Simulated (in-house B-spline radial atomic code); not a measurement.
Ionisation energies along the 63-electron series, configuration [Kr] 4d10 4f14 5s2 5p1, as differences of self-consistent energies. Dirac energy differences include first-order Breit, QED and recoil terms. NIST's values go from ground level to ground level; the uncertainty of those that are theory runs from under 0.1 % in few-electron ions to several per cent in heavy many-electron ones. Computed with a radial B-spline atomic code at the basis-set limit: Dirac-Hartree-Fock, average of the configuration, finite nuclei.

For ions that NIST doesn't list, the configuration is carried over from the isoelectronic series.

```tsv
ion	configuration after	ionisation energy (eV)	IE/(q+1)² (eV)	Breit and QED recoil part (eV)	tabulated value (eV)	computed minus tabulated (eV)
Cm33+	[Kr] 4d10 4f14 5s2	1115.2	0.96471	-1.4555	1180	-64.8
Bk34+	[Kr] 4d10 4f14 5s2	1170.8	0.95573	-1.5496	1240	-69.2
Cf35+	[Kr] 4d10 4f14 5s2	?	?	?	?	?
Es36+	[Kr] 4d10 4f14 5s2	1285.9	0.93932	-1.7508	1360	-74.1
Fm37+	[Kr] 4d10 4f14 5s2	1345.5	0.93182	-1.8582	1420	-74.5
Md38+	[Kr] 4d10 4f14 5s2	?	?	?	?	?
No39+	[Kr] 4d10 4f14 5s2	1468.9	0.91806	-2.0875	1550	-81.1
Lr40+	[Kr] 4d10 4f14 5s2	1532.7	0.91175	-2.2096	1620	-87.3
Rf41+	[Kr] 4d10 4f14 5s2	1597.8	0.90579	-2.3371	-	-
Db42+	[Kr] 4d10 4f14 5s2	?	?	?	-	-
Sg43+	[Kr] 4d10 4f14 5s2	1732.4	0.89483	-2.6087	-	-
Bh44+	[Kr] 4d10 4f14 5s2	1801.9	0.8898	-2.7533	-	-
```

Fill in the row of Cf35+.

ionisation energy (eV): 1227.7; IE/(q+1)² (eV): 0.94728; Breit and QED recoil part (eV): -1.648; tabulated value (eV): 1300; computed minus tabulated (eV): -72.3.

Fill in the row of Md38+.

ionisation energy (eV): 1406.5; IE/(q+1)² (eV): 0.92474; Breit and QED recoil part (eV): -1.9704; tabulated value (eV): 1480; computed minus tabulated (eV): -73.5.

Fill in the row of Db42+.

ionisation energy (eV): 1664.4; IE/(q+1)² (eV): 0.90016; Breit and QED recoil part (eV): -2.4701.

Where a p, d or f electron is removed, the computed value is a mean over both j, so it misses the tabulated one by a part of the spin-orbit splitting; averaging over terms and missing correlation add to the gap, relatively most at low charge.

Cost: 24 timed runs behind this took 0.63 to 1.5 s of wall time each (median 0.99 s), on one thread (processor not recorded).
